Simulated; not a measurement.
CH7AlOSi, SMILES `C[SiH2][O][AlH2]`. Charge 0, multiplicity 1.

```xyz
11

C    -0.665   -0.626    1.642
Si   -0.881   -0.432   -0.197
O     0.433    0.267   -0.858
Al    1.681    1.131   -1.576
H     0.205   -1.246    1.870
H    -0.533    0.345    2.125
H    -1.546   -1.104    2.080
H    -2.083    0.403   -0.479
H    -1.090   -1.766   -0.827
H     1.509    2.691   -1.756
H     2.970    0.335   -2.024
```

Problem. What are the harmonic wavenumbers in cm⁻¹ at PBE0-D4/def2-TZVP (finite differences of forces, unscaled)? (Estimate.)

Solution. The program gave: 19i, 34, 65, 170, 253, 499, 532, 555, 620, 697, 742, 764, 793, 878, 943, 977, 1138, 1275, 1446, 1449, 1944, 1950, 2193, 2201, 3047, 3131, 3136.

Wall-clock times of runs on this molecule (11 atoms): PBE0-D4/def2-TZVP relaxation, 67 s; PBE0-D4/def2-TZVP vibrational analysis, 14 min. They ran on 2 threads of AMD EPYC. The hosts were shared, and the program was a development build.
